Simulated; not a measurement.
Po IV, configuration [Hg] 6p1 (the NIST ground configuration). All-electron calculation, scalar-relativistic Kohn-Sham, PBE, spin-unpolarised, spherical densities, point nucleus. Program: a radial shooting solver on a logarithmic mesh with Libxc functionals.

Local quantities along the radius. ELF = 1/(1 + alpha^2) is the electron localisation function; alpha = (tau - tau_W)/tau_unif compares the Pauli kinetic energy density with that of the uniform gas; r v_xc is r times the local exchange-correlation potential (hartree bohr); s = |grad rho|/(2 (3 pi^2)^(1/3) rho^(4/3)) is the reduced gradient. tau is taken from the large components.

r (bohr),ELF,alpha,r v_xc,s
0.001088,0.999,0.02258,-0.1575,0.8847
0.001266,0.999,0.02390,-0.1687,0.8238
0.001463,0.999,0.02544,-0.1812,0.7748
0.001703,0.999,0.02746,-0.1963,0.7315
0.001982,0.999,0.03000,-0.2135,0.6960
0.002308,0.999,0.03324,-0.2328,0.6676
0.002665,0.999,0.03717,-0.2530,0.6469
0.003103,0.998,0.04254,-0.2762,0.6313
0.003612,0.998,0.04968,-0.3011,0.6218
0.004171,0.997,0.05876,-0.3261,0.6183
0.004856,0.995,0.07191,-0.3535,0.6205
0.005653,0.992,0.09054,-0.3814,0.6287
0.006581,0.986,0.1176,-0.4091,0.6427
0.007601,0.976,0.1555,-0.4343,0.6612
0.008849,0.955,0.2160,-0.4588,0.6850
0.0103,0.912,0.3100,-0.4803,0.7102
0.01199,0.828,0.4560,-0.4981,0.7308
0.01385,0.696,0.6606,-0.5116,0.7354
0.01612,0.527,0.9481,-0.5230,0.7079
0.01877,0.391,1.248,-0.5335,0.6312
0.02185,0.334,1.411,-0.5504,0.5097
0.02524,0.360,1.335,-0.5867,0.3888
0.02938,0.461,1.081,-0.6525,0.3032
0.0342,0.599,0.8190,-0.7322,0.2803
0.0395,0.700,0.6551,-0.8029,0.3058
0.04598,0.742,0.5890,-0.8606,0.3618
0.05353,0.710,0.6389,-0.8943,0.4272
0.06232,0.592,0.8306,-0.9031,0.4738
0.07197,0.438,1.134,-0.8974,0.4595
0.08378,0.350,1.363,-0.9056,0.3568
0.09754,0.405,1.212,-0.9797,0.2384
0.1136,0.563,0.8804,-1.103,0.2092
0.1311,0.685,0.6778,-1.199,0.2656
0.1527,0.704,0.6480,-1.239,0.3698
0.1777,0.578,0.8549,-1.207,0.4682
0.2053,0.367,1.312,-1.137,0.4623
0.2389,0.295,1.547,-1.123,0.2848
0.2782,0.453,1.100,-1.280,0.1552
0.3238,0.654,0.7278,-1.431,0.1976
0.374,0.718,0.6264,-1.497,0.3101
0.4354,0.661,0.7155,-1.456,0.4489
0.5069,0.488,1.024,-1.335,0.5596
0.5901,0.328,1.433,-1.211,0.5403
0.6815,0.349,1.365,-1.192,0.4072
0.7933,0.532,0.9378,-1.265,0.3499
0.9236,0.658,0.7205,-1.301,0.4176
1.075,0.649,0.7359,-1.267,0.5381
1.242,0.560,0.8862,-1.186,0.6615
1.446,0.448,1.111,-1.082,0.7805
1.683,0.380,1.277,-0.9846,0.8887
1.944,0.372,1.300,-0.9019,1.020
2.263,0.389,1.252,-0.8055,1.259
2.634,0.374,1.294,-0.6853,1.680
3.066,0.279,1.609,-0.5728,2.402
3.541,0.144,2.441,-0.5047,3.591
4.123,0.043,4.697,-0.4286,5.945
4.799,0.008,11.11,-0.3118,10.82
5.587,0.001,32.45,-0.1905,21.88
6.453,0.000,111.5,-0.1035,47.75

On this mesh the ELF has minima near r = 0.022, 0.084, 0.24, 0.59 bohr, which separate the shells, and maxima near 0.046 (0.74), 0.15 (0.70), 0.37 (0.72), 0.92 (0.66), 2.3 (0.39).

Self-consistent cycle (total energy in hartree, residual of the potential): 1: -22162.39403, 2e+01; 2: -22185.48484, 1e+01; 3: -22190.92989, 1e+00; 4: -22190.74563, 9e-01; 5: -22190.80742, 3e-02; 6: -22190.81479, 1e-02; 7: -22190.81483, 6e-03; 8: -22190.81488, 2e-03; 9: -22190.81488, 6e-05; 10: -22190.81488, 3e-05; 11: -22190.81488, 5e-06; 12: -22190.81488, 8e-07; 13: -22190.81488, 1e-08.

The calculation behind this took 0.22 s (wall time) on one thread (processor not recorded).
